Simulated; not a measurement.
Reactions of `BC[SiH2]CF`.

Isolated molecules relaxed with PBE0-D4/def2-TZVP; ΔE leaves out vibrations. CCSD(T)/CBS adds triple-zeta CCSD(T) − MP2 to the extrapolated MP2 energy (def2 sets, frozen cores). This one scheme is used for every species. DFT in def2-TZVPP. B3LYP here is the variant with VWN-RPA as its local correlation; programs differ in this. Scalar relativity is left out up to krypton. Each species was taken in one conformer, which may not be the lowest.

```tsv
reaction	CCSD/CBS(def2) (eV)	B2PLYP (eV)	r2SCAN-D4 (eV)	B3LYP-D4 (eV)
`BC[SiH2]CF` + `[NH2][AlH2]` → `BC[SiH2][NH][AlH2]` + fluoromethane	-0.80	-0.78	-0.74	-0.77
`BC[SiH2]CF` + NH₃ → `N[SiH2]CF` + `BC`	-0.34	-0.37	-0.30	-0.35
`BC[SiH2]CF` + `O[SiH2]F` → `BO[SiH2]F` + `C[SiH2]CF`	-1.19	-1.23	-1.15	-1.22
`BC[SiH2]CF` + `C=N` → `BCN=C` + `FC[SiH3]`	0.80	0.74	0.79	0.74
`BC[SiH2]CF` + H₂ → `FC[SiH3]` + `BC`	-0.07	-0.10	0.02	-0.05
`BC[SiH2]CF` + `[NH2][ZnH]` → `FC[NH][ZnH]` + `BC[SiH3]`	0.11	0.06	0.08	0.06
`BC[SiH2]CF` + HCl → `BC[SiH2]Cl` + fluoromethane	-1.23	-1.23	-1.20	-1.20
`BC[SiH2]CF` + `FC1N[SiH2]1` → `BN1[SiH2]C1F` + `C[SiH2]CF`	-1.18	-1.23	-1.17	-1.23
`BC[SiH2]CF` + ethanol → `BOCC` + `C[SiH2]CF`	-1.37	-1.44	-1.37	-1.43
`BC[SiH2]CF` + `N=CCl` → `FC/N=C/Cl` + `BC[SiH3]`	0.11	0.06	0.06	0.07
```

(1) Give the CCSD(T)/CBS values in the same order. (Estimate.)

Largest T1 diagnostic: 0.016, for `[NH2][ZnH]`.

## Answers

(1) The program gave: -0.80, -0.31, -1.17, 0.81, -0.01, 0.11, -1.22, -1.17, -1.37, 0.11 eV.

Wall-clock times of runs on species here (2 to 14 atoms): PBE0-D4/def2-TZVPP single point (25 runs), 0.05 to 4.5 s each; r2SCAN-D4/def2-TZVPP single point (25 runs), 0.2 to 7.5 s each; PBE0-D4/def2-TZVP relaxation (25 runs), 0.15 to 88 s each; PBE0-D4/def2-TZVP vibrational analysis (22 runs), 0.15 s to 3.1 min each. They ran on 2 to 4 threads of various AMD EPYC, Arm Neoverse and Intel Xeon processors (where recorded). Some hosts were shared, so the times are rough. The program was a development build.
